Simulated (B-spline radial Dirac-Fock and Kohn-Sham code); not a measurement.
Level of theory: Dirac-Fock ΔSCF + Breit + QED; a B-spline atomic structure program. Free neutral atoms.

**Question.** Order these X-ray lines by photon energy, lowest first.
A. Os Lβ15
B. Tb Lα2
C. Nd Lβ1
D. Re Lη
E. Co Kβ3
F. At Lβ6

**Answer.** C (5722.3 eV), B (6240.7 eV), E (7644.8 eV), D (9019.4 eV), A (10577.4 eV), F (13161.3 eV).

Values without a named source are computed, but for edge energies of neutral atoms, which are taken from tables.
